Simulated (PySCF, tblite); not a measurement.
Isomers of C4H3N2Si (doublet state), one GFN2-xTB conformer each. Single-point energies are computed at B3LYP/pcH-1 (PySCF, gas phase, no added dispersion term), electronic only. GFN2-xTB treats the open shell by occupation alone, and not every SCF solution was tested for stability.

| SMILES | GFN2-xTB relative energy (kcal/mol) |
| --- | --- |
| N#C[C@@H]1C[Si]1C#N | 66.8 |
| N#C[C]1C[Si@H]1C#N | 69.1 |
| N#CC1=[C]C=N[SiH2]1 | 40.2 |
| N#CC1=CC=N[SiH]1 | 0.0 |

Task: What does B3LYP/pcH-1 give for the same structures?

Result: 
```csv
SMILES,B3LYP/pcH-1 E (Eh),B3LYP/pcH-1 (kcal/mol),GFN2-xTB (kcal/mol),point group
N#CC1=CC=N[SiH]1,-553.16442,0.0,0.0,Cs
N#C[C@@H]1C[Si]1C#N,-553.14109,14.6,66.8,C1
N#C[C]1C[Si@H]1C#N,-553.12753,23.1,69.1,C1
N#CC1=[C]C=N[SiH2]1,-553.12063,27.5,40.2,Cs
```

Both levels put the same isomer lowest; measured from each level's own lowest isomer, the values differ by up to 52.2 kcal/mol (N#C[C@@H]1C[Si]1C#N: 66.8 against 14.6). Neighbours under 5.0 kcal/mol apart (N#C[C]1C[Si@H]1C#N and N#CC1=[C]C=N[SiH2]1) can change places with a better method, another conformer or zero-point energy.

Task: What happens when harmonic zero-point energies from GFN2-xTB frequencies are added?

Result: 
```tsv
SMILES	ZPE (kcal/mol)	electronic (kcal/mol)	with ZPE (kcal/mol)
N#CC1=CC=N[SiH]1	36.9	0.0	0.0
N#C[C@@H]1C[Si]1C#N	37.2	14.6	14.9
N#C[C]1C[Si@H]1C#N	34.7	23.1	20.9
N#CC1=[C]C=N[SiH2]1	34.2	27.5	24.8
```

The zero-point energies span 3.0 kcal/mol. The order is unchanged.

Wall time of the runs with 10 atoms in the input: PySCF (4 runs), 30 to 52 s each. They ran on one thread of Arm Neoverse V1 or Intel Xeon 6975P-C. The hosts were shared with other jobs.
